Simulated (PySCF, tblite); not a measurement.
Parent: `[PH-:1][c:2]1[cH:3][cH:4][n:5][cH:6][cH:7]1` (charge -1) with H–P1–C2–C3 180°, [C5H5NP]-.

Structures optimised with GFN2-xTB, isolated species. One conformer each, not checked by frequencies here.

```json
{"coordinate of the parent": "P1–C2", "value": "1.750 Å"}
{"coordinate of the parent": "C2–C3", "value": "1.415 Å"}
{"coordinate of the parent": "C3–C4", "value": "1.369 Å"}
{"coordinate of the parent": "C4–N5", "value": "1.338 Å"}
{"coordinate of the parent": "N5–C6", "value": "1.336 Å"}
{"coordinate of the parent": "C6–C7", "value": "1.369 Å"}
{"coordinate of the parent": "C2–C7", "value": "1.414 Å"}
{"coordinate of the parent": "P1–C2–C3", "value": "120.6°"}
{"coordinate of the parent": "P1–C2–C7", "value": "124.7°"}
{"coordinate of the parent": "C3–C2–C7", "value": "114.7°"}
{"coordinate of the parent": "C2–C3–C4", "value": "120.1°"}
{"coordinate of the parent": "C3–C4–N5", "value": "124.9°"}
{"coordinate of the parent": "C4–N5–C6", "value": "115.2°"}
{"coordinate of the parent": "N5–C6–C7", "value": "125.1°"}
{"coordinate of the parent": "C2–C7–C6", "value": "119.9°"}
```

**Question.** How does the shared frame change in `[CH3:1][C:2]#[C:3][P-:4][c:5]1[cH:6][cH:7][n:8][cH:9][cH:10]1` (charge -1) with C3–P4–C5–C6 0°, [C8H7NP]-? Atoms pair as P1 = P4, C2 = C5, C3 = C10, C4 = C9, N5 = N8, C6 = C7, C7 = C6 (parent first).

**Answer.** 
```tsv
parent	relative	value in the relative	change
P1–C2	P4–C5	1.760 Å	+0.010
C2–C3	C5–C10	1.416 Å	+0.001
C3–C4	C10–C9	1.369 Å	0.000
C4–N5	C9–N8	1.338 Å	0.000
N5–C6	N8–C7	1.337 Å	+0.001
C6–C7	C7–C6	1.370 Å	+0.001
C2–C7	C5–C6	1.414 Å	0.000
P1–C2–C3	P4–C5–C10	119.2°	-1.4
P1–C2–C7	P4–C5–C6	126.0°	+1.3
C3–C2–C7	C10–C5–C6	114.9°	+0.2
C2–C3–C4	C5–C10–C9	120.1°	0.0
C3–C4–N5	C10–C9–N8	124.8°	-0.1
C4–N5–C6	C9–N8–C7	115.2°	0.0
N5–C6–C7	N8–C7–C6	125.2°	+0.1
C2–C7–C6	C5–C6–C7	119.8°	-0.1
```

Of the parent's bonds, P1–C2 changes most (+0.010 Å). Bonds of the relative outside the shared frame: C1–C2 1.454, C2≡C3 1.210, C3–P4 1.747 Å. Point group Cs → Cs.

**Question.** How does the shared frame change in `[CH2:1]=[C:2]([CH3:3])[P-:4][c:5]1[cH:6][cH:7][n:8][cH:9][cH:10]1` (charge -1) with C1–C2–P4–C5 -43°, C2–P4–C5–C6 -18°, [C8H9NP]-? Atoms pair as P1 = P4, C2 = C5, C3 = C10, C4 = C9, N5 = N8, C6 = C7, C7 = C6 (parent first).

**Answer.** 
| parent | relative | value in the relative | change |
| --- | --- | --- | --- |
| P1–C2 | P4–C5 | 1.763 Å | +0.013 |
| C2–C3 | C5–C10 | 1.416 Å | +0.001 |
| C3–C4 | C10–C9 | 1.369 Å | 0.000 |
| C4–N5 | C9–N8 | 1.337 Å | -0.001 |
| N5–C6 | N8–C7 | 1.336 Å | 0.000 |
| C6–C7 | C7–C6 | 1.371 Å | +0.002 |
| C2–C7 | C5–C6 | 1.413 Å | -0.001 |
| P1–C2–C3 | P4–C5–C10 | 117.5° | -3.1 |
| P1–C2–C7 | P4–C5–C6 | 127.6° | +2.9 |
| C3–C2–C7 | C10–C5–C6 | 114.5° | -0.2 |
| C2–C3–C4 | C5–C10–C9 | 120.4° | +0.3 |
| C3–C4–N5 | C10–C9–N8 | 124.7° | -0.2 |
| C4–N5–C6 | C9–N8–C7 | 115.1° | -0.1 |
| N5–C6–C7 | N8–C7–C6 | 125.4° | +0.3 |
| C2–C7–C6 | C5–C6–C7 | 119.8° | -0.1 |

Of the parent's bonds, P1–C2 changes most (+0.013 Å). Bonds of the relative outside the shared frame: C1=C2 1.334, C2–C3 1.505, C2–P4 1.817 Å. Point group Cs → C1.

These are computed values.

Cost: 3 timed runs behind this (inputs of 12 to 19 atoms) took 0.45 to 16 s of wall time each, on one thread of Arm Neoverse V1 (where recorded). Some hosts were shared with other jobs, which can slow a run.
